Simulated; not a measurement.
Series: H-ended zinc-blende BN [110] rods of face-fused cages. Gas-phase values, no solvent. Each species was relaxed from one start; no search for lower structures was made at this level.

Calculation: the program with PBE-D3(BJ)/def2-SVP. Each rod was run as a neutral, spin-unpolarised singlet. The rods are strongly polar: the dipole grows from 13 D at 2 cages to 57 D at 10. The gaps are Kohn–Sham orbital gaps, not fundamental gaps, and where they nearly vanish (8 and 10 cages) this singlet may not be the lowest state.

| species | HOMO–LUMO gap (eV) | LUMO (eV) |
|---|---|---|
| B7N7H20 rod of 2 cages | 3.69 | -1.15 |
| B11N11H28 rod of 4 cages | (withheld) | -2.04 |
| B15N15H36 rod of 6 cages | 0.89 | (withheld) |
| B19N19H44 rod of 8 cages | 0.13 | -3.05 |
| B23N23H52 rod of 10 cages | 0.00 | -3.21 |

**Question.** Some entries are withheld; supply them.

**Answer.** 
- B11N11H28 rod of 4 cages, HOMO–LUMO gap (eV): 1.99
- B15N15H36 rod of 6 cages, LUMO (eV): -2.64
